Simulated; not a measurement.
Computed with an electronic-structure code on PBE0-D4/def2-TZVP structures; ΔE is electronic, products minus reactants. CBS: MP2 limit from def2 TZ/QZ plus the TZ coupled-cluster correction, frozen cores. This one scheme is used for every species. Functionals use def2-TZVPP. HSE06 is defined as in plane-wave codes. For Ge outer-core shells are correlated without core-valence functions, which leaves a few kJ/mol of doubt a bond. Scalar relativity is left out up to krypton. One conformer a species, not always the lowest.

Reaction (ligand exchange at a Ge–C bond): `C[C](C)(C)[Ge]([F])([F])[F]` + CH₃OH → `C[O][Ge]([F])([F])[F]` + `CC(C)C`

`C[C](C)(C)[Ge]([F])([F])[F]`:

Cartesian coordinates in Å:
```
C -0.330 1.495 0.423
C 0.121 0.074 0.098
C 1.428 0.086 -0.691
C 0.265 -0.755 1.372
Ge -1.248 -0.756 -1.011
F -2.784 -0.862 -0.245
F -0.871 -2.367 -1.481
F -1.541 0.081 -2.484
H 0.431 1.976 1.047
H -1.271 1.508 0.977
H -0.453 2.101 -0.478
H 1.760 -0.923 -0.947
H 2.209 0.549 -0.080
H 1.342 0.663 -1.615
H 1.032 -0.300 2.008
H 0.575 -1.781 1.160
H -0.665 -0.788 1.945
```

CH₃OH:

```xyz
6

C     0.085    0.250    0.240
O    -0.597   -0.320   -0.854
H    -0.314    1.255    0.376
H     1.164    0.332    0.062
H    -0.076   -0.309    1.170
H    -0.261   -1.207   -0.994
```

`C[O][Ge]([F])([F])[F]`:

Cartesian coordinates in Å:
```
C 0.830 -1.158 0.106
O -0.513 -0.701 -0.029
Ge -0.859 0.986 -0.104
F -0.360 1.820 1.297
F -2.533 1.191 -0.280
F -0.081 1.754 -1.413
H 0.789 -2.247 0.122
H 1.279 -0.807 1.039
H 1.447 -0.839 -0.738
```

`CC(C)C`:

```xyz
14

C    -0.414   -1.381    0.147
C    -0.092    0.087    0.384
C    -0.935    0.981   -0.513
C     1.392    0.358    0.184
H     0.166   -2.029    0.810
H    -1.474   -1.589    0.317
H    -0.181   -1.665   -0.884
H    -0.340    0.324    1.427
H    -0.721    0.780   -1.568
H    -0.729    2.039   -0.329
H    -2.003    0.814   -0.354
H     1.637    1.405    0.380
H     1.688    0.136   -0.847
H     2.004   -0.261    0.845
```

| level | ΔE (kJ/mol) | difference from CCSD(T)/CBS |
| --- | --- | --- |
| B97M-V | -36.0 | -14.4 |
| ωB97M-V | -25.1 | -3.5 |
| r2SCAN | -30.6 | -9.0 |
| HSE06 | -28.0 | -6.4 |
| CCSD(T)/def2-SVP | -38.0 | -16.4 |
| HF/def2-TZVPP | -60.2 | -38.6 |
| MP2/def2-TZVPP | -28.1 | -6.5 |
| MP2/def2-QZVPP | -23.8 | -2.2 |
| HF/CBS(def2) | -62.7 | -41.1 |
| MP2/CBS(def2) | -19.4 | 2.2 |
| CCSD(T)/CBS | -21.6 | 0 |

Largest T1 diagnostic among the species: 0.012.

At CCSD(T), def2-SVP lies −16.4 kJ/mol from the extrapolated value and def2-TZVPP −8.7 kJ/mol. From BLYP to BHLYP (50 % exact exchange), in def2-TZVPP and without D4, ΔE moves by −8.3 kJ/mol.

CCSD(T)/CBS has its own doubt, a few kJ/mol and more with outer-core shells, so smaller differences from it don't rank the levels.

Wall times of runs on species here (6 to 17 atoms): PBE0-D4/def2-TZVPP single point (4 runs), 1.2 to 24 s each on 2 to 4 threads, plus one NVIDIA H100 GPU for one of the runs; B97M-V/def2-TZVPP single point (4 runs), 3.7 to 41 s each on 2 to 4 threads, plus one NVIDIA H100 GPU for one of the runs; wB97M-V/def2-TZVPP single point (4 runs), 4.6 to 34 s each on 2 to 4 threads, plus one NVIDIA H100 GPU for one of the runs; PBE0-D4/def2-TZVP relaxation (4 runs), 6 s to 2.1 min each on 2 to 4 threads, plus one NVIDIA H100 GPU for 2 of the runs; CCSD(T)/def2-TZVPP single point (4 runs), 6.5 s to 2 min each on 2 to 4 threads, plus one NVIDIA H100 GPU for 2 of the runs; CCSD(T)/def2-QZVPP single point, 87 s on 2 threads. The processor was Intel Xeon 6975P-C (where recorded). Some hosts and some GPUs were shared with other jobs. The program was a development build.
